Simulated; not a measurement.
Species: Kr2+. Configuration: [Ar] 3d9.75 4s2 4p4 4d0.25 (fractional occupations, a model configuration). Method: Dirac Kohn-Sham, PBE, spin-unpolarised, spherical densities, point nucleus; open shells fill j = l - 1/2 first; computed with a radial shooting solver on a logarithmic mesh with Libxc functionals.

Unscreened Slater integrals over Kohn-Sham orbitals (hartree). Large and small components are both included. Empty in this configuration: 4d5/2.

F0(4d3/2,4d3/2): 0.33928
F2(4d3/2,4d3/2): 0.17136
F0(4d3/2,4p3/2): 0.40155
F2(4d3/2,4p3/2): 0.18413
G1(4d3/2,4p3/2): 0.21712
G3(4d3/2,4p3/2): 0.13114
F0(4d3/2,4p1/2): 0.40341
G1(4d3/2,4p1/2): 0.21353
F0(4d3/2,4s1/2): 0.41611
G2(4d3/2,4s1/2): 0.13904
F0(4d3/2,4d5/2): 0.33844
F2(4d3/2,4d5/2): 0.17097
G2(4d3/2,4d5/2): 0.17095
G4(4d3/2,4d5/2): 0.11097
F0(4p3/2,4p3/2): 0.52369
F2(4p3/2,4p3/2): 0.27608
F0(4p3/2,4p1/2): 0.52826
G2(4p3/2,4p1/2): 0.27820
F0(4p3/2,4s1/2): 0.55992
G1(4p3/2,4s1/2): 0.37462
F0(4p3/2,4d5/2): 0.40007
F2(4p3/2,4d5/2): 0.18289
G1(4p3/2,4d5/2): 0.21497
G3(4p3/2,4d5/2): 0.12986
F0(4p1/2,4p1/2): 0.53300
F0(4p1/2,4s1/2): 0.56574
G1(4p1/2,4s1/2): 0.38188
F0(4p1/2,4d5/2): 0.40191
G3(4p1/2,4d5/2): 0.12764
F0(4s1/2,4s1/2): 0.60627
F0(4s1/2,4d5/2): 0.41443
G2(4s1/2,4d5/2): 0.13719
F0(4d5/2,4d5/2): 0.33761
F2(4d5/2,4d5/2): 0.17058
F4(4d5/2,4d5/2): 0.11074

Time and hardware: the calculation behind this took 0.13 s of wall time on one thread (processor not recorded).
